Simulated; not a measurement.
Consider the redistribution: `O[SiH2][AlH][F]` + `[CH3][AlH][S][GeH3]` → `O[SiH2][S][GeH3]` + `[CH3][AlH][AlH][F]`.

Calculated with an electronic-structure code (gas phase, PBE0-D4/def2-TZVP geometries, no zero-point term in ΔE). CCSD(T)/CBS is the MP2 limit (def2-TZVPP, def2-QZVPP) plus CCSD(T) − MP2 in def2-TZVPP, frozen cores. DFT in def2-TZVPP. For Ge outer-core shells are correlated without core-valence functions, which leaves a few kJ/mol of doubt a bond. Scalar relativity is left out up to krypton. One conformer a species, not always the lowest.

`O[SiH2][AlH][F]`:

```xyz
8

O     1.900    0.213    0.350
Si    0.599   -0.768    0.047
Al   -1.436    0.558   -0.363
F    -1.290    2.142    0.106
H     1.724    1.049    0.784
H     0.368   -1.720    1.177
H     0.968   -1.602   -1.129
H    -2.833    0.129   -0.973
```

`[CH3][AlH][S][GeH3]`:

Z-matrix (Å, degrees):
```
C
Al 1 1.948
H 1 1.093 2 111.4
H 1 1.095 2 111.4 3 120.5
H 1 1.095 2 111.4 3 -120.5
S 2 2.185 1 121.2 3 179.4
H 2 1.583 1 124.3 3 -0.6
Ge 6 2.224 2 101.1 1 0.2
H 8 1.534 6 106.1 2 179.5
H 8 1.537 6 110.6 2 60.2
H 8 1.537 6 110.6 2 -61.2
```

`O[SiH2][S][GeH3]`:

Z-matrix (Å, degrees):
```
Si
S 1 2.132
O 1 1.641 2 113.3
H 1 1.477 2 108.3 3 -116.5
H 1 1.489 2 107.5 3 123.0
Ge 2 2.227 1 98.1 3 -95.4
H 3 0.958 1 117.8 2 50.3
H 6 1.539 2 109.6 1 48.8
H 6 1.533 2 105.9 1 167.9
H 6 1.535 2 110.1 1 -72.0
```

`[CH3][AlH][AlH][F]`:

Cartesian coordinates in Å:
```
C -0.124 0.167 -1.761
Al -0.507 0.600 0.110
Al 0.602 -0.614 2.122
F -0.148 -2.007 2.631
H -1.056 0.008 -2.314
H 0.374 1.018 -2.239
H 0.509 -0.711 -1.900
H -1.550 1.778 0.384
H 1.901 -0.239 2.965
```

```csv
species,PBE-D4 energy (Eh)
`O[SiH2][AlH][F]`,-709.13232
`[CH3][AlH][S][GeH3]`,-2759.35303
`O[SiH2][S][GeH3]`,-2842.94787
`[CH3][AlH][AlH][F]`,-625.52031
```

(1) Work out ΔE.

Largest T1 diagnostic among the species: 0.013.

Results:

(1) ΔE = (-2842.94787) + (-625.52031) − (-709.13232) − (-2759.35303) = 0.01717 Eh = +45.1 kJ/mol. CCSD(T)/CBS gives +45.6 kJ/mol.

Wall-clock times of runs on species here (8 to 11 atoms): PBE-D4/def2-TZVPP single point (4 runs), 1 to 3.2 s each; PBE0-D4/def2-TZVPP single point (4 runs), 1.2 to 3.8 s each; MP2/def2-QZVPP single point (4 runs), 8 to 26 s each; CCSD(T)/def2-TZVPP single point (4 runs), 27 s to 3 min each; PBE0-D4/def2-TZVP relaxation (4 runs), 22 s to 5.3 min each; PBE0-D4/def2-TZVP vibrational analysis (3 runs), 61 s to 2.3 min each. They ran on 2 to 4 threads of various AMD EPYC, Arm Neoverse and Intel Xeon processors (where recorded). Some hosts were shared, and the program was a development build.
